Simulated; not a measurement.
Two members of one family (Dibenziodolium salts), computed with an electronic-structure code in the gas phase; def2 core potentials for I, no spin–orbit coupling. The two geometries come from different levels. Binding counts from free atoms in the multiplicity of their measured ground term, without zero-point energy. The structures are stationary points that may keep the symmetry of their start.

First: dibenziodolium hydroxide (singlet, charge 0, PBE0-D4/def2-SVP geometry).

```xyz
23

O    -1.804   -0.799   -3.552
H    -2.648   -1.202   -3.306
C     2.541   -2.419    1.191
C     2.374   -1.351    2.077
C     1.468   -0.336    1.795
C     0.715   -0.379    0.614
C     0.891   -1.453   -0.268
C     1.796   -2.471    0.013
I    -0.388   -1.346   -2.030
C    -0.933    0.424   -1.013
C    -1.862    1.300   -1.548
C    -2.165    2.448   -0.821
C    -1.535    2.689    0.404
C    -0.597    1.795    0.908
C    -0.267    0.631    0.200
H     3.256   -3.213    1.420
H     2.958   -1.314    2.999
H     1.348    0.493    2.498
H     1.929   -3.308   -0.679
H    -2.298    1.054   -2.521
H    -2.894    3.161   -1.214
H    -1.776    3.591    0.970
H    -0.109    2.003    1.862
```

```tsv
level	HOMO (eV)	LUMO (eV)	gap (eV)	binding per atom (eV)
PBE-D4/def2-SVP	-5.38	-2.05	3.33	5.24
PBE-D4/def2-TZVP	-5.62	-2.19	3.44	5.18
PBE0-D4/def2-SVP	-6.64	-1.33	5.32	5.11
PBE0-D4/def2-TZVP	-6.75	-1.43	5.32	5.05
BHLYP-D4/def2-TZVP	-7.42	-0.48	6.94	4.75
```

Second: dibenziodolium mesylate (singlet, charge 0, PBE-D4/def2-SVP geometry).

```
atom    x (Å)    y (Å)    z (Å)
  C1  -4.2730  -0.9415   3.1444
  S2  -2.7088  -0.2092   2.6180
  O3  -1.8079  -0.2136   3.8002
  O4  -2.2144  -1.2619   1.5494
  O5  -3.0113   1.0914   1.9658
  H6  -4.6917  -0.2799   3.9249
  H7  -4.9480  -0.9937   2.2714
  H8  -4.0671  -1.9474   3.5540
  C9   2.0512  -0.4302   2.3309
 C10   3.1111  -0.0698   1.4804
 C11   2.8800   0.1896   0.1258
 C12   1.5777   0.0907  -0.4156
 C13   0.5558  -0.2872   0.4826
 C14   0.7415  -0.5472   1.8347
 I15  -1.3594  -0.3963  -0.4682
 C16  -0.1512   0.2200  -2.1457
 C17  -0.6344   0.4523  -3.4363
 C18   0.2729   0.8396  -4.4353
 C19   1.6392   0.9854  -4.1299
 C20   2.1081   0.7493  -2.8333
 C21   1.2141   0.3599  -1.8126
 H22   2.2315  -0.6202   3.3997
 H23   4.1319   0.0161   1.8824
 H24   3.7152   0.4804  -0.5286
 H25  -0.0974  -0.8034   2.5011
 H26  -1.7027   0.3385  -3.6749
 H27  -0.0877   1.0299  -5.4572
 H28   2.3454   1.2892  -4.9172
 H29   3.1793   0.8691  -2.6111
```

Problem. What does the change do? Estimate second minus first.

Solution. 
```
             level  Δ HOMO (eV)  Δ LUMO (eV)  Δ gap (eV)  Δ binding per atom (eV)
   PBE-D4/def2-SVP        -0.01        -0.56       -0.56                    -0.22
  PBE-D4/def2-TZVP        -0.13        -0.57       -0.44                    -0.17
  PBE0-D4/def2-SVP        -0.35        -0.52       -0.17                    -0.24
 PBE0-D4/def2-TZVP        -0.38        -0.52       -0.15                    -0.19
BHLYP-D4/def2-TZVP        -0.38        -0.52       -0.14                    -0.19
```

Run times: 25 timed runs behind this (inputs of 23 to 29 atoms) took 4 s to 3.1 min of wall time each (median 13 s), on 2 to 4 threads of AMD EPYC 7R13 or Arm Neoverse V2, plus one NVIDIA H100 GPU for 13 of the runs. Among them: BHLYP-D4/def2-TZVP single point (4 runs, 23 to 29 atoms), 4 to 46 s each on 2 to 4 threads, plus one NVIDIA H100 GPU for 3 of the runs; PBE-D4/def2-TZVP single point (4 runs, 23 to 29 atoms), 7 to 16 s each on 2 to 4 threads, plus one NVIDIA H100 GPU for 3 of the runs; PBE0-D4/def2-SVP single point (5 runs, 23 to 29 atoms), 7 to 35 s each on 2 to 4 threads, plus one NVIDIA H100 GPU for one of the runs; PBE0-D4/def2-SVP relaxation (23 atoms), 3.1 min on 4 threads. This isn't a like-for-like benchmark. The hosts and some GPUs were shared with other jobs. The program was a development build.
